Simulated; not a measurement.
Results of a calculation; reference values are marked as such.
Task: These are the eigenvalues of the occupied orbitals of an atom or ion with whole-number occupations (hartree). Code: a radial shooting solver on a logarithmic mesh with Libxc functionals. Model: scalar-relativistic Kohn-Sham, r2SCAN, spin-unpolarised, spherical densities, finite nucleus; meta-GGA in the generalised Kohn-Sham scheme; Fermi nuclear charge, rms radius of each element as measured or else 0.836 A^(1/3) + 0.57 fm.

1s: -4495.058
2s: -848.9783
2p: -700.3415
3s: -216.5418
3p: -175.3494
3d: -140.5978
4s: -56.31848
4p: -42.82656
4d: -29.55301
4f: -15.65720
5s: -12.77696
5p: -8.57591
5d: -4.19802
6s: -2.07021
6p: -1.08044
7s: -0.32006
5f: -0.29095

Which element is it, and in what charge state? The configuration may be excited.

Result: Z = 94, plutonium, charge +1: Pu+ in [Rn] 5f6 7s1. The list shows which subshells hold electrons but not how many an open one holds; the 1s level, -4495.1 hartree, gives Z - s = 94.8 by -(Z - s)^2/2, which with screening and relativity narrows Z to a few neighbours, and the depths of the outer levels then fix element, charge and occupations together.

Run time: the calculation behind this took 0.22 s on one thread (processor not recorded).
